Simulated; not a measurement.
Reactions of AlH₆NSi (`N[SiH2][AlH2]`).

Isolated molecules relaxed with PBE0-D4/def2-TZVP; ΔE leaves out vibrations. CCSD(T)/CBS adds triple-zeta CCSD(T) − MP2 to the extrapolated MP2 energy (def2 sets, frozen cores). This one scheme is used for every species. Each species was taken in one conformer, which may not be the lowest. Close contacts that the SMILES don't draw, and that count in the energies: H···Al 1.82 Å in `[AlH2][SiH2][O][AlH][SiH3]`; Al···F 2.08 Å in `C=C(F)[SiH2][O][AlH2]`.

Order these by ΔE at CCSD(T)/CBS, lowest first. (Estimate.)
A. `N[SiH2][AlH2]` + `C=C(F)[SiH2]O` → `C=C(F)[SiH2][O][AlH2]` + `N[SiH3]`
B. `N[SiH2][AlH2]` → `[AlH3]` + `N[SiH]`
C. `N[SiH2][AlH2]` + `[OH][AlH][SiH3]` → `[AlH2][SiH2][O][AlH][SiH3]` + NH₃
D. `N[SiH2][AlH2]` + `C=COB(O)Cl` → `C=C[O][AlH2]` + `N[SiH2]B(O)Cl`
E. `N[SiH2][AlH2]` + H₂O → `O[SiH2][AlH2]` + NH₃

A (-2.01 eV), C (-1.20 eV), E (-0.40 eV), D (-0.09 eV), B (+1.55 eV).

Largest T1 diagnostic: 0.015, for `N[SiH]`.

Wall-clock times of runs on species here: PBE0-D4/def2-TZVP vibrational analysis (10 runs), 0.8 s to 5 min each. They ran on 2 to 4 threads of various AMD EPYC and Arm Neoverse processors (where recorded). Some shared hosts; development build.
